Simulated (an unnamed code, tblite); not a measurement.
Removing an electron: Ag(CO)(SeMe) (C₂H₃AgOSe). The state is a singlet with charge 0. Geometry: PBE-D4/def2-SVP. The unnamed code, gas phase; energy differences of separate SCF runs; the oxidised species was run as a doublet alone.

```tsv
atom	x (Å)	y (Å)	z (Å)
Ag1	1.511	0.252	0.228
C2	3.124	0.502	-0.935
O3	4.028	0.643	-1.628
Se4	-0.403	-0.040	1.671
C5	-1.850	-0.301	0.338
H6	-1.952	0.583	-0.317
H7	-2.786	-0.433	0.914
H8	-1.671	-1.206	-0.271
```

In the def2 sets Ag takes a core potential; there is no spin–orbit coupling. The xTB rows come from tblite. Correlated methods freeze 12 core orbitals; core or outer-core shells of Ag, Se are correlated, in sets that lack core-valence functions. The rows differ in basis, and correlated rows in double-zeta sets carry the largest basis error.

Estimate orbital energies and vertical ionisation energies at: GFN1-xTB; GFN2-xTB; HF/def2-SVP; PBE-D4/def2-TZVP; r2SCAN-D4/def2-TZVP; PBE0-D4/def2-TZVP; MP2/def2-SVP; CCSD/def2-SVP; CCSD(T)/def2-SVP.


| level | −HOMO (eV) | vertical IE (eV) | −LUMO (eV) | HOMO–LUMO gap (eV) |
| --- | --- | --- | --- | --- |
| GFN1-xTB | 9.92 | 13.25 | 8.58 | 1.35 |
| GFN2-xTB | 9.96 | 12.62 | 8.94 | 1.03 |
| HF/def2-SVP | – | 6.24 | – | – |
| PBE-D4/def2-TZVP | 4.86 | 7.68 | 3.37 | 1.49 |
| r2SCAN-D4/def2-TZVP | 5.01 | 7.65 | 3.25 | 1.76 |
| PBE0-D4/def2-TZVP | 5.67 | 7.55 | 2.55 | 3.12 |
| MP2/def2-SVP | – | 7.22 | – | – |
| CCSD/def2-SVP | – | 7.07 | – | – |
| CCSD(T)/def2-SVP | – | 7.14 | – | – |

  Raw xTB energy differences between charge states are shifted by several eV; the methods need an empirical correction for them.

Run times (inputs of 8 atoms), wall time on Arm Neoverse V1: CCSD(T)/def2-SVP single point in the unnamed code (2 runs), 25 to 95 s each on 4 threads. Each time covers all that its run computed. The hosts were shared, and the unnamed code was a development build.
